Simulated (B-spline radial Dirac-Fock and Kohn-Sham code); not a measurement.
Magnetic form factor of the 5d shell of Pa¹⁴⁺

System: Pa¹⁴⁺, configuration [Xe] 4f14 5d9.

Input of the calculation (task.json; shells as n, l, electrons):

```json
{"items": [{
  "Z": 91,
  "q": 14,
  "cfg": [[1, 0, 2], [2, 0, 2], [2, 1, 6], [3, 0, 2], [3, 1, 6], [3, 2, 10], [4, 0, 2], [4, 1, 6], [4, 2, 10], [4, 3, 14], [5, 0, 2], [5, 1, 6], [5, 2, 9]],
  "A": 231,
  "rrms": 5.6995,
  "do": ["scatter"],
  "s": [0.0, 0.05, 0.1, 0.15, 0.2, 0.25, 0.3, 0.35, 0.4, 0.45, 0.5, 0.6, 0.7, 0.8, 0.9, 1.0, 1.1, 1.2, 1.4, 1.6, 1.8, 2.0, 2.5, 3.0, 3.5, 4.0, 5.0, 6.0],
  "pz": [0, 0.1, 0.2, 0.3, 0.4, 0.5, 0.6, 0.8, 1.0, 1.2, 1.4, 1.6, 1.8, 2.0, 2.5, 3.0, 4.0, 5.0, 7.0, 10.0, 15.0, 20.0, 30.0, 40.0, 60.0, 100.0],
  "hv_scatter": [1000, 5000, 17479.3, 20000, 30000, 50000, 200000, 500000]
}]}
```

Command: `python xray_run.py task.json out`

Model: Dirac-Fock densities. Program: a B-spline atomic structure program. ⟨j_K⟩ is the integral of the 5d radial density with the spherical Bessel function j_K(4πsr), s = sin θ/λ.

```
s (Å⁻¹)     ⟨j0⟩     ⟨j2⟩    ⟨j4⟩
      0   1.0000   0.0000  0.0000
   0.05   0.9848   0.0060  0.0000
    0.1   0.9405   0.0235  0.0002
   0.15   0.8705   0.0505  0.0010
    0.2   0.7799   0.0841  0.0029
   0.25   0.6752   0.1208  0.0065
    0.3   0.5632   0.1570  0.0124
   0.35   0.4507   0.1894  0.0208
    0.4   0.3435   0.2154  0.0317
   0.45   0.2464   0.2330  0.0447
    0.5   0.1627   0.2415  0.0591
    0.6   0.0413   0.2319  0.0890
    0.7  -0.0211   0.1946  0.1141
    0.8  -0.0380   0.1434  0.1291
    0.9  -0.0273   0.0912  0.1316
      1  -0.0051   0.0473  0.1225
    1.1   0.0175   0.0159  0.1052
    1.2   0.0344  -0.0026  0.0835
    1.4   0.0459  -0.0100  0.0405
    1.6   0.0361   0.0018  0.0110
```

Radial moments of the shell: ⟨r²⟩ = 0.8281, ⟨r⁴⟩ = 0.9852, ⟨r⁶⟩ = 1.570 in powers of bohr.
